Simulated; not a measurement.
Cl$_{3}$Yb, charge +1, triplet, geometry from GFN2-xTB of the parent state (such geometries of metal compounds can be far from the true shape) (a state made from the parent by changing its charge; the spin is typed, not shown lowest) (core potentials on Yb); BLYP/def2-SVP.

The input:
Input:
```yaml
crystal:
  periodic: [false, false, false]
  atoms:
    - {symbol: Yb, position_ang: [-0.12324216, -0.35809588, -0.23776233]}
    - {symbol: Cl, position_ang: [2.14983358, 0.17598856, -0.22512691]}
    - {symbol: Cl, position_ang: [-0.58401090, -0.39442758, 2.05104770]}
    - {symbol: Cl, position_ang: [-1.05835494, 1.69295148, -0.84689942]}
basis:
  gaussian:
    orbitals: def2-SVP
hamiltonian:
  xc: blyp
total_charge: 1
magnetization: {spin_polarized: true, initial_magnetization: 2}
```

Q: What does the program print? Leave out banner, timings and long lists.

A: 
```
Functional definition: BLYP
1254 factors; their error is unknown
mean field evaluation 1: about -68977.2880 eV, gradient 3.1e2 eV
mean field evaluation 2: about -67306.8803 eV, gradient 9.8e2 eV
mean field evaluation 4: about -68771.9716 eV, gradient 3.0e2 eV
mean field evaluation 8: about -69094.2896 eV, gradient 3.3e1 eV
mean field evaluation 16: about -69099.1705 eV, gradient 7.5e0 eV
mean field evaluation 32: about -69099.3686 eV, gradient 7.1e-5 eV
mean field evaluation 64: about -69096.9324 eV, gradient 3.5e1 eV
mean field evaluation 96: about -69099.3541 eV, gradient 6.9e-3 eV
mean field evaluation 128: about -69099.3687 eV, gradient 8.2e-3 eV
mean field evaluation 160: about -69098.4907 eV, gradient 5.4e0 eV
mean field evaluation 192: about -69099.2875 eV, gradient 1.7e0 eV
mean field evaluation 224: about -69098.6779 eV, gradient 1.3e1 eV
mean field evaluation 256: about -69099.3382 eV, gradient 1.1e0 eV
mean field -69099.36865186 eV, -2539.3549607217 hartree, gradient 2.2e-6 eV, S^2 2.002698; 12 other end points of the search recorded, 0 dependent functions left out
reference -69099.36905507 eV, -2539.3549755393 hartree; 47, 45 occupied and 88, 90 virtual orbitals, 1254 factors
Total energy: -69099.36905507 eV, -2539.3549755393 hartree
```
